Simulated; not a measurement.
A set of 12 reactions (redistribution), with CCSD(T)/CBS values in kJ/mol:

```json
{"reaction": "`[OH][SnH2][O][SiH3]` + `C[BH][GeH2][Cl]` → `[SiH3][BH][GeH2][Cl]` + `C[O][SnH2][OH]`", "ΔE": "237.7"}
{"reaction": "`[SiH3]N[SiH3]` + `CC[O][In]([CH3])[Cl]` → `C[SiH2]N[SiH3]` + `CC[O][InH][Cl]`", "ΔE": "-10.5"}
{"reaction": "`O[SiH2]O[SiH](F)F` + `C=C[SiH2][SiH2]S` → `C=C[SiH2][SiH](F)F` + `O[SiH2]O[SiH2]S`", "ΔE": "38.5"}
{"reaction": "`[NH2][GaH][OH]` + `[Br][Cd][Br]` → `[OH][GaH][Br]` + `[NH2][Cd][Br]`", "ΔE": "61.8"}
{"reaction": "`C[N](C)[Sn]([F])([F])[F]` + `[OH][Sn][Br]` → `[F][Sn]([F])([F])[Br]` + `C[N](C)[Sn][OH]`", "ΔE": "21.3"}
{"reaction": "`O[SiH2]O[SiH](F)F` + `[SiH3][O][GeH3]` → `F[SiH](F)O[SiH3]` + `O[SiH2][O][GeH3]`", "ΔE": "-3.1"}
{"reaction": "`C[SiH](O)C=O` + `[OH][Al]([SiH3])[SnH3]` → `O=C[SiH](O)[SnH3]` + `[CH3][Al]([OH])[SiH3]`", "ΔE": "43.3"}
{"reaction": "`BOB1CO1` + `C[Se]C#N` → `C[Se]B1CO1` + `BOC#N`", "ΔE": "105.1"}
{"reaction": "`[CH3][AlH][CH2][TeH]` + `[OH][SnH2][SH]` → `[CH3][AlH][SnH2][OH]` + `SC[TeH]`", "ΔE": "111.7"}
{"reaction": "`[CH3][SbH][SH]` + `C[SiH2][SiH](N)O` → `C[SiH2][SbH][SH]` + `C[SiH](N)O`", "ΔE": "-69.4"}
{"reaction": "`OP[SiH3]` + `F[SiH](F)O[SiH2]S` → `OP([SiH3])S` + `F[SiH](F)O[SiH3]`", "ΔE": "30.8"}
{"reaction": "`C=N[SiH](N)[SiH3]` + `BO[SiH2]Br` → `BO[SiH](N)[SiH3]` + `C=N[SiH2]Br`", "ΔE": "-5.2"}
```

Gas-phase electronic energies from the program, PBE0-D4/def2-TZVP geometries. CBS: MP2 limit from def2 TZ/QZ plus the TZ coupled-cluster correction, frozen cores. This one scheme is used for every species. Functionals use def2-TZVPP. B3LYP here is the variant with VWN-RPA as its local correlation; programs differ in this. Elements past krypton have def2 core potentials. For Br, Cd, Ga, Ge, In, Sb, Se, Sn, Te outer-core shells are correlated without core-valence functions, which leaves a few kJ/mol of doubt a bond. Scalar relativity is left out up to krypton. Each species was taken in one conformer, which may not be the lowest. Close contacts that the SMILES don't draw, and that count in the energies: Te···Al 2.86 Å in `[CH3][AlH][CH2][TeH]`.

Give the mean, mean absolute and largest difference (level minus CCSD(T)/CBS, kJ/mol) for: r2SCAN-D4, B3LYP-D4, ωB97X-V, r2SCAN, PBE0, B3LYP, MP2/def2-TZVPP, SCS-MP2/def2-TZVPP, CCSD/def2-TZVPP, CCSD(T)/def2-TZVPP, HF/def2-QZVPP, SCS-MP2/def2-QZVPP, HF/CBS(def2), CCSD/CBS(def2). (Estimate.)

Computed: 
```tsv
level	mean	mean absolute	largest
r2SCAN-D4	-3.5	4.3	-11.8
B3LYP-D4	-3.5	3.9	-9.4
ωB97X-V	-2.5	3.6	-7.6
r2SCAN	-3.5	4.1	-11.8
PBE0	-4.3	4.8	-14.0
B3LYP	-2.8	4.3	-13.0
MP2/def2-TZVPP	0.2	3.7	-14.1
SCS-MP2/def2-TZVPP	0.3	2.9	-11.2
CCSD/def2-TZVPP	0.0	2.3	6.3
CCSD(T)/def2-TZVPP	-0.9	2.1	-10.9
HF/def2-QZVPP	4.5	7.4	19.0
SCS-MP2/def2-QZVPP	0.9	2.3	9.8
HF/CBS(def2)	4.5	7.4	19.1
CCSD/CBS(def2)	0.9	1.8	4.8
```

The largest T1 diagnostic in the set is 0.017, for `C[N](C)[Sn][OH]` (customary mark 0.02).

CCSD(T)/CBS is a level of theory with its own doubt, and the functionals carry their triple-zeta basis error, so these figures describe this set and don't rank the functionals.

Wall-clock times of runs on species here (3 to 14 atoms): PBE0-D4/def2-TZVPP single point (46 runs), 1.4 to 13 s each on 2 to 4 threads, plus one NVIDIA H100 GPU for 3 of the runs; r2SCAN-D4/def2-TZVPP single point (46 runs), 2.3 to 15 s each on 2 to 4 threads, plus one NVIDIA H100 GPU for 3 of the runs; wB97X-V/def2-TZVPP single point (46 runs), 2.9 to 27 s each on 2 to 4 threads, plus one NVIDIA H100 GPU for 3 of the runs; CCSD(T)/def2-QZVPP single point, 17 s on one NVIDIA H100 GPU, with 2 threads; PBE0-D4/def2-TZVP relaxation (46 runs), 8 s to 8.1 min each on 2 to 4 threads, plus one NVIDIA H100 GPU for 4 of the runs; PBE0-D4/def2-TZVP vibrational analysis (31 runs), 11 s to 6.1 min each on 2 to 4 threads, plus one NVIDIA H100 GPU for one of the runs. They ran on various AMD EPYC, Arm Neoverse and Intel Xeon processors (where recorded). Some hosts and some GPUs were shared with other jobs. The program was a development build.
